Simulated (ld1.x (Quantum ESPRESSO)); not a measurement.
**Pseudopotential generation for Tb (Z = 65): RRKJ, PBE, scalar-relativistic.**

* Element: terbium
* Generator: ld1.x (Quantum ESPRESSO) 7.5
* Type: norm-conserving RRKJ (Kleinman–Bylander form)
* Functional: PBE
* Relativity: scalar-relativistic
* Frozen core: [Xe] 4f8
* Valence charge: 3
* Reference configuration: 5d1 6s2 6p0
* Partial waves: 6s (bound): rc 3.60 bohr; 6p (bound, empty): rc 3.60 bohr; 5d (bound): rc 2.85 bohr
* Local potential: the d channel
* Core correction: none

(1) Does this generation succeed?

Answers

(1) No. ld1.x (Quantum ESPRESSO) 7.5 stopped with "compute_chi: n is too large": the Bessel-function wave could not be built (negative determinant in compute_phi), and the routine for χ then failed on it.

The calculation behind this lasted 0.2 s of wall time on one thread (processor not recorded).
